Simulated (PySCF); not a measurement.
## Ionisation energy of Cf⁷¹⁺ by level of theory

Cf⁷¹⁺ [Ar] 3d9 [3d3/2^4 3d5/2^5, M_J = 5/2] → Cf⁷²⁺ [Ar] 3d8 [3d3/2^4 3d5/2^4, M_J = 4], as a difference of total energies. Calculation: PySCF 2.14, in an uncontracted even-tempered set (15 s from 26 bohr⁻², ratio 2.8; 13 p from 34 bohr⁻², ratio 2.8; 8 d from 34 bohr⁻², ratio 2.8; 3 f from 120 bohr⁻², ratio 3); the two-component X2C-1e Hamiltonian. Correlated levels: [Ne] frozen; the 70 highest virtual spinors dropped. "Screened" scales the spin-orbit matrix elements by Boettger's factors to mimic the two-electron term; Breit and QED terms are absent.

```
                    method  ionisation energy (eV)
           GHF (spin-free)                  9009.6
          GMP2 (spin-free)                  9011.0
 GHF (screened spin-orbit)                  8907.4
GMP2 (screened spin-orbit)                  8908.9
```

Breit and QED terms and the two-electron picture change are absent.

The spin-free rows relax to the high-spin LS determinant and lack the spin-orbit shift.

The labels give the starting determinants; with spin-orbit coupling the two ends relaxed to ⟨J²⟩ = 8.75, ⟨L²⟩ = 6.23, ⟨S²⟩ = 0.98 and ⟨J²⟩ = 20.00, ⟨L²⟩ = 13.59, ⟨S²⟩ = 1.89.

For comparison: 8900 ± 60 eV (theoretical estimate listed by NIST; NIST Atomic Spectra Database, ionization energies).
